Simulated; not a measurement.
Nudged elastic band run: ClFH3HfO3

input.yaml

```yaml
crystal:
  periodic: [false, false, false]
  atoms:
    - { symbol: Hf, position_ang: [-0.093116, 0.035604, 0.702584] }
    - { symbol: Cl, position_ang: [-1.429149, -1.560758, 2.235641] }
    - { symbol: O, position_ang: [1.551772, -0.430639, -0.208996] }
    - { symbol: H, position_ang: [2.468765, -0.255283, -0.460468] }
    - { symbol: O, position_ang: [-1.007035, 1.513755, -0.125316] }
    - { symbol: H, position_ang: [-1.18798, 2.391085, -0.485851] }
    - { symbol: O, position_ang: [-1.191846, -1.607246, -0.177787] }
    - { symbol: H, position_ang: [-0.843711, -2.523762, -0.172605] }
    - { symbol: F, position_ang: [0.640302, 0.788744, 2.330299] }
magnetization:
  spin_polarized: true
  initial_magnetization: 1
basis:
  gaussian: { orbitals: def2-SVP }
hamiltonian:
  xc: pbe
neb:
  order_check: false
  images: 5
  f_tol: 0.05
  max_iterations: 60
  final_atoms:
    - { symbol: Hf, position_ang: [-0.34512361, -0.09367702, 0.70276417] }
    - { symbol: Cl, position_ang: [1.70089888, 0.59326288, 2.17161746] }
    - { symbol: O, position_ang: [1.631845, -0.40873287, -0.04583366] }
    - { symbol: H, position_ang: [2.22530849, -1.14243505, 0.21347133] }
    - { symbol: O, position_ang: [-1.00344816, 1.57944564, 0.00534372] }
    - { symbol: H, position_ang: [-1.59200028, 2.15284727, -0.50350745] }
    - { symbol: O, position_ang: [-1.03844235, -1.52808573, -0.38944617] }
    - { symbol: H, position_ang: [-1.40938199, -2.27875046, -0.86793239] }
    - { symbol: F, position_ang: [-1.26165399, -0.52237467, 2.35102399] }
  initial_path:
    images:
      - { positions_ang: [[-0.093116, 0.035604, 0.702584], [-1.429149, -1.560758, 2.235641], [1.551772, -0.430639, -0.208996], [2.468765, -0.255283, -0.460468], [-1.007035, 1.513755, -0.125316], [-1.18798, 2.391085, -0.485851], [-1.191846, -1.607246, -0.177787], [-0.843711, -2.523762, -0.172605], [0.640302, 0.788744, 2.330299]] }
      - { positions_ang: [[-0.05351445, 0.03529798, 0.47726012], [-0.99880345, -1.1146001, 2.41702693], [1.70615343, -0.26490593, -0.32118831], [2.42157879, -0.46208108, -0.55109539], [-0.9674458, 1.60791598, -0.26916319], [-1.40322382, 2.12836753, -0.60886976], [-1.10299849, -1.59380937, -0.40951294], [-1.0390944, -2.38075815, -0.17344679], [0.34535019, 0.39607314, 3.07649033]] }
      - { positions_ang: [[-0.01391289, 0.03499196, 0.25193624], [-0.5684579, -0.66844221, 2.59841286], [1.86053485, -0.09917286, -0.43338062], [2.37439258, -0.66887916, -0.64172278], [-0.92785659, 1.70207696, -0.41301038], [-1.61846764, 1.86565007, -0.73188852], [-1.01415097, -1.58037274, -0.64123888], [-1.2344778, -2.23775429, -0.17428858], [0.05039837, 0.00340228, 3.82268167]] }
      - { positions_ang: [[0.02568866, 0.03468593, 0.02661235], [-0.13811235, -0.22228431, 2.77979878], [2.01491628, 0.06656021, -0.54557293], [2.32720637, -0.87567724, -0.73235017], [-0.88826739, 1.79623795, -0.55685757], [-1.83371146, 1.6029326, -0.85490728], [-0.92530346, -1.56693611, -0.87296483], [-1.42986121, -2.09475044, -0.17513037], [-0.24455344, -0.38926859, 4.568873]] }
      - { positions_ang: [[-0.09791543, -0.00810172, 0.25199629], [0.47489139, 0.04956475, 2.57707168], [1.88722585, -0.09187081, -0.37899317], [2.29324041, -0.96459651, -0.41707633], [-0.92666098, 1.72397384, -0.36945714], [-1.75314107, 1.78623749, -0.737774], [-0.96301642, -1.55398599, -0.71179194], [-1.4230348, -2.15608378, -0.40606438], [-0.58358696, -0.43363728, 3.82959]] }
      - { positions_ang: [[-0.22151952, -0.05088937, 0.47738023], [1.08789514, 0.32141381, 2.37434457], [1.75953543, -0.25030184, -0.21241342], [2.25927445, -1.05351578, -0.1018025], [-0.96505457, 1.65170974, -0.18205671], [-1.67257067, 1.96954238, -0.62064073], [-1.00072938, -1.54103586, -0.55061906], [-1.4162084, -2.21741712, -0.63699838], [-0.92262047, -0.47800598, 3.09030699]] }
      - { positions_ang: [[-0.34512361, -0.09367702, 0.70276417], [1.70089888, 0.59326288, 2.17161746], [1.631845, -0.40873287, -0.04583366], [2.22530849, -1.14243505, 0.21347133], [-1.00344816, 1.57944564, 0.00534372], [-1.59200028, 2.15284727, -0.50350745], [-1.03844235, -1.52808573, -0.38944617], [-1.40938199, -2.27875046, -0.86793239], [-1.26165399, -0.52237467, 2.35102399]] }
```

Command:

```bash
$ dft run input.yaml --threads 4 --pin off --max-ram 5120MiB --backend cpu --events-out ev --progress --plain --runs-dir out
```

Output, in part (warnings, iteration lines):

```
NEB end point (image 0): max|allowed force component| = 2.459e-2 eV/Å (the criterion of neb.relax_end_points is 1.000e-2)
NEB end point (image 6): max|allowed force component| = 2.518e-2 eV/Å (the criterion of neb.relax_end_points is 1.000e-2)
NEB iter   1: max|band force component| = 1.834e1 eV/Å  barrier→ = 8.5417 eV  barrier← = 8.5354 eV  Δτ_max = 0.2000 Å  (493 SCF iters)
NEB iter   2: max|band force component| = 6.643e0 eV/Å  barrier→ = 4.0163 eV  barrier← = 4.0100 eV  Δτ_max = 0.2000 Å  (216 SCF iters)
NEB iter   3: max|band force component| = 3.485e0 eV/Å  barrier→ = 3.0289 eV  barrier← = 3.0226 eV  Δτ_max = 0.2000 Å  (205 SCF iters)
NEB iter   4: max|band force component| = 1.423e0 eV/Å  barrier→ = 2.4846 eV  barrier← = 2.4783 eV  Δτ_max = 0.1987 Å  (200 SCF iters)
NEB iter   5: max|band force component| = 7.112e-1 eV/Å  barrier→ = 2.4022 eV  barrier← = 2.3960 eV  Δτ_max = 0.2000 Å  (210 SCF iters)
NEB iter   6: max|band force component| = 3.163e-1 eV/Å  barrier→ = 2.3152 eV  barrier← = 2.3089 eV  CI = image 3  Δτ_max = 0.2000 Å  (197 SCF iters)
NEB iter   7: max|band force component| = 4.277e-1 eV/Å  barrier→ = 2.2905 eV  barrier← = 2.2842 eV  CI = image 3  Δτ_max = 0.1013 Å  (222 SCF iters)
NEB iter   8: max|band force component| = 2.132e-1 eV/Å  barrier→ = 2.2632 eV  barrier← = 2.2570 eV  CI = image 3  Δτ_max = 0.2000 Å  (201 SCF iters)
NEB iter   9: max|band force component| = 2.660e-1 eV/Å  barrier→ = 2.2140 eV  barrier← = 2.2077 eV  CI = image 3  Δτ_max = 0.1008 Å  (209 SCF iters)
NEB iter  10: max|band force component| = 1.901e-1 eV/Å  barrier→ = 2.1901 eV  barrier← = 2.1838 eV  CI = image 3  Δτ_max = 0.1008 Å  (193 SCF iters)
NEB iter  11: max|band force component| = 1.891e-1 eV/Å  barrier→ = 2.1666 eV  barrier← = 2.1603 eV  CI = image 3  Δτ_max = 0.1007 Å  (194 SCF iters)
NEB iter  12: max|band force component| = 1.849e-1 eV/Å  barrier→ = 2.1433 eV  barrier← = 2.1370 eV  CI = image 3  Δτ_max = 0.0502 Å  (206 SCF iters)
NEB iter  13: max|band force component| = 2.145e-1 eV/Å  barrier→ = 2.1315 eV  barrier← = 2.1252 eV  CI = image 3  Δτ_max = 0.1006 Å  (191 SCF iters)
NEB iter  14: max|band force component| = 2.328e-1 eV/Å  barrier→ = 2.1079 eV  barrier← = 2.1016 eV  CI = image 3  Δτ_max = 0.1006 Å  (208 SCF iters)
NEB iter  15: max|band force component| = 2.717e-1 eV/Å  barrier→ = 2.0833 eV  barrier← = 2.0771 eV  CI = image 3  Δτ_max = 0.1007 Å  (207 SCF iters)
NEB iter  16: max|band force component| = 3.626e-1 eV/Å  barrier→ = 2.0587 eV  barrier← = 2.0524 eV  CI = image 3  Δτ_max = 0.1011 Å  (210 SCF iters)
NEB iter  17: max|band force component| = 4.763e-1 eV/Å  barrier→ = 2.0320 eV  barrier← = 2.0258 eV  CI = image 3  Δτ_max = 0.1008 Å  (221 SCF iters)
NEB iter  18: max|band force component| = 5.739e-1 eV/Å  barrier→ = 2.0051 eV  barrier← = 1.9988 eV  CI = image 3  Δτ_max = 0.2000 Å  (226 SCF iters)
NEB iter  19: max|band force component| = 9.419e-1 eV/Å  barrier→ = 1.9391 eV  barrier← = 1.9328 eV  CI = image 3  Δτ_max = 0.2000 Å  (235 SCF iters)
NEB iter  20: max|band force component| = 1.093e0 eV/Å  barrier→ = 1.8533 eV  barrier← = 1.8470 eV  CI = image 3  Δτ_max = 0.2000 Å  (225 SCF iters)
NEB iter  21: max|band force component| = 1.324e0 eV/Å  barrier→ = 1.7351 eV  barrier← = 1.7288 eV  CI = image 3  Δτ_max = 0.2000 Å  (232 SCF iters)
NEB iter  22: max|band force component| = 8.454e-1 eV/Å  barrier→ = 1.6035 eV  barrier← = 1.5972 eV  CI = image 3  Δτ_max = 0.2000 Å  (247 SCF iters)
NEB iter  23: max|band force component| = 1.087e0 eV/Å  barrier→ = 1.5696 eV  barrier← = 1.5634 eV  CI = image 3  Δτ_max = 0.1005 Å  (247 SCF iters)
NEB iter  24: max|band force component| = 1.130e0 eV/Å  barrier→ = 1.4387 eV  barrier← = 1.4324 eV  CI = image 3  Δτ_max = 0.2000 Å  (224 SCF iters)
NEB iter  25: max|band force component| = 1.270e0 eV/Å  barrier→ = 1.1947 eV  barrier← = 1.1884 eV  CI = image 3  Δτ_max = 0.2000 Å  (226 SCF iters)
NEB iter  26: max|band force component| = 1.196e0 eV/Å  barrier→ = 0.8812 eV  barrier← = 0.8749 eV  CI = image 3  Δτ_max = 0.2000 Å  (243 SCF iters)
NEB iter  27: max|band force component| = 8.964e-1 eV/Å  barrier→ = 0.6522 eV  barrier← = 0.6459 eV  CI = image 3  Δτ_max = 0.1999 Å  (245 SCF iters)
NEB iter  28: max|band force component| = 7.980e-1 eV/Å  barrier→ = 0.5891 eV  barrier← = 0.5828 eV  CI = image 3  Δτ_max = 0.2000 Å  (249 SCF iters)
NEB iter  29: max|band force component| = 4.676e-1 eV/Å  barrier→ = 0.5283 eV  barrier← = 0.5221 eV  CI = image 3  Δτ_max = 0.1958 Å  (238 SCF iters)
NEB iter  30: max|band force component| = 6.742e-1 eV/Å  barrier→ = 0.5175 eV  barrier← = 0.5112 eV  CI = image 3  Δτ_max = 0.0997 Å  (227 SCF iters)
NEB iter  31: max|band force component| = 3.962e-1 eV/Å  barrier→ = 0.5013 eV  barrier← = 0.4951 eV  CI = image 3  Δτ_max = 0.2000 Å  (212 SCF iters)
NEB iter  32: max|band force component| = 4.287e-1 eV/Å  barrier→ = 0.4807 eV  barrier← = 0.4744 eV  CI = image 3  Δτ_max = 0.0998 Å  (233 SCF iters)
NEB iter  33: max|band force component| = 3.196e-1 eV/Å  barrier→ = 0.4664 eV  barrier← = 0.4601 eV  CI = image 3  Δτ_max = 0.0998 Å  (212 SCF iters)
NEB iter  34: max|band force component| = 3.146e-1 eV/Å  barrier→ = 0.4669 eV  barrier← = 0.4606 eV  CI = image 3  Δτ_max = 0.1004 Å  (220 SCF iters)
NEB iter  35: max|band force component| = 1.775e-1 eV/Å  barrier→ = 0.4741 eV  barrier← = 0.4679 eV  CI = image 3  Δτ_max = 0.1008 Å  (223 SCF iters)
NEB iter  36: max|band force component| = 2.465e-1 eV/Å  barrier→ = 0.4616 eV  barrier← = 0.4553 eV  CI = image 3  Δτ_max = 0.1004 Å  (238 SCF iters)
NEB iter  37: max|band force component| = 4.103e-1 eV/Å  barrier→ = 0.4610 eV  barrier← = 0.4548 eV  CI = image 3  Δτ_max = 0.0502 Å  (240 SCF iters)
NEB iter  38: max|band force component| = 2.119e-1 eV/Å  barrier→ = 0.4587 eV  barrier← = 0.4525 eV  CI = image 3  Δτ_max = 0.1012 Å  (227 SCF iters)
NEB iter  39: max|band force component| = 3.175e-1 eV/Å  barrier→ = 0.4675 eV  barrier← = 0.4613 eV  CI = image 3  Δτ_max = 0.0504 Å  (238 SCF iters)
NEB iter  40: max|band force component| = 1.661e-1 eV/Å  barrier→ = 0.4690 eV  barrier← = 0.4628 eV  CI = image 3  Δτ_max = 0.1015 Å  (216 SCF iters)
NEB iter  41: max|band force component| = 2.027e-1 eV/Å  barrier→ = 0.4730 eV  barrier← = 0.4667 eV  CI = image 3  Δτ_max = 0.0502 Å  (212 SCF iters)
NEB iter  42: max|band force component| = 1.794e-1 eV/Å  barrier→ = 0.4753 eV  barrier← = 0.4691 eV  CI = image 3  Δτ_max = 0.0501 Å  (204 SCF iters)
NEB iter  43: max|band force component| = 2.330e-1 eV/Å  barrier→ = 0.4783 eV  barrier← = 0.4720 eV  CI = image 3  Δτ_max = 0.0501 Å  (196 SCF iters)
NEB iter  44: max|band force component| = 1.935e-1 eV/Å  barrier→ = 0.4788 eV  barrier← = 0.4725 eV  CI = image 3  Δτ_max = 0.1005 Å  (205 SCF iters)
NEB iter  45: max|band force component| = 1.639e-1 eV/Å  barrier→ = 0.4817 eV  barrier← = 0.4754 eV  CI = image 3  Δτ_max = 0.1011 Å  (206 SCF iters)
NEB iter  46: max|band force component| = 2.112e-1 eV/Å  barrier→ = 0.4836 eV  barrier← = 0.4774 eV  CI = image 3  Δτ_max = 0.0500 Å  (201 SCF iters)
NEB iter  47: max|band force component| = 1.729e-1 eV/Å  barrier→ = 0.4798 eV  barrier← = 0.4735 eV  CI = image 3  Δτ_max = 0.0500 Å  (199 SCF iters)
NEB iter  48: max|band force component| = 1.662e-1 eV/Å  barrier→ = 0.4728 eV  barrier← = 0.4665 eV  CI = image 3  Δτ_max = 0.1001 Å  (199 SCF iters)
NEB iter  49: max|band force component| = 1.802e-1 eV/Å  barrier→ = 0.4592 eV  barrier← = 0.4530 eV  CI = image 3  Δτ_max = 0.0502 Å  (203 SCF iters)
NEB iter  50: max|band force component| = 2.832e-1 eV/Å  barrier→ = 0.4476 eV  barrier← = 0.4413 eV  CI = image 3  Δτ_max = 0.0505 Å  (205 SCF iters)
NEB iter  51: max|band force component| = 6.010e-1 eV/Å  barrier→ = 0.4534 eV  barrier← = 0.4472 eV  CI = image 3  Δτ_max = 0.0251 Å  (201 SCF iters)
NEB iter  52: max|band force component| = 5.889e-1 eV/Å  barrier→ = 0.4465 eV  barrier← = 0.4403 eV  CI = image 3  Δτ_max = 0.0501 Å  (201 SCF iters)
NEB iter  53: max|band force component| = 5.812e-1 eV/Å  barrier→ = 0.4314 eV  barrier← = 0.4251 eV  CI = image 3  Δτ_max = 0.1006 Å  (199 SCF iters)
NEB iter  54: max|band force component| = 6.065e-1 eV/Å  barrier→ = 0.3952 eV  barrier← = 0.3889 eV  CI = image 3  Δτ_max = 0.2000 Å  (207 SCF iters)
NEB iter  55: max|band force component| = 6.870e-1 eV/Å  barrier→ = 0.3046 eV  barrier← = 0.2983 eV  CI = image 3  Δτ_max = 0.2000 Å  (211 SCF iters)
NEB iter  56: max|band force component| = 7.163e-1 eV/Å  barrier→ = 0.2203 eV  barrier← = 0.2140 eV  CI = image 3  Δτ_max = 0.2000 Å  (204 SCF iters)
NEB iter  57: max|band force component| = 7.121e-1 eV/Å  barrier→ = 0.1760 eV  barrier← = 0.1697 eV  CI = image 3  Δτ_max = 0.2000 Å  (200 SCF iters)
NEB iter  58: max|band force component| = 8.620e-1 eV/Å  barrier→ = 0.1428 eV  barrier← = 0.1365 eV  CI = image 3  Δτ_max = 0.1005 Å  (194 SCF iters)
NEB iter  59: max|band force component| = 5.962e-1 eV/Å  barrier→ = 0.1151 eV  barrier← = 0.1088 eV  CI = image 3  Δτ_max = 0.2000 Å  (192 SCF iters)
NEB iter  60: max|band force component| = 3.198e-1 eV/Å  barrier→ = 0.0959 eV  barrier← = 0.0896 eV  CI = image 3  Δτ_max = 0.1985 Å  (184 SCF iters)
Error: NEB band did not converge after 60 iterations: max|band force component| = 3.20e-1 eV/Å (threshold 5.0e-2); raise `neb.max_iterations` in a new run, which can start from the last band evaluated (`neb.initial_path`, with `crystal.atoms` and `neb.final_atoms` set to its first and last images), …
```

The run ended unconverged. The band didn't meet its force threshold, so its energies are provisional: the largest band force was still 0.32 eV/Å, and over the last iterations the top moved between 0.10 and 0.14 eV. Neighbouring images lie up to 2.4 Å apart, so the band is torn or far too coarse.

Final band:

```
image  path coordinate (Å)  energy (eV)
    0                 0.00        0.000
    1                 1.35        0.001
    2                 2.70        0.071
    3                 4.13        0.096
    4                 6.57        0.001
    5                 9.02        0.013
    6                11.47        0.006
```

Time of the run: 14 min on 4 threads of Arm Neoverse V2, on a shared host, peak memory 0.23 GiB.
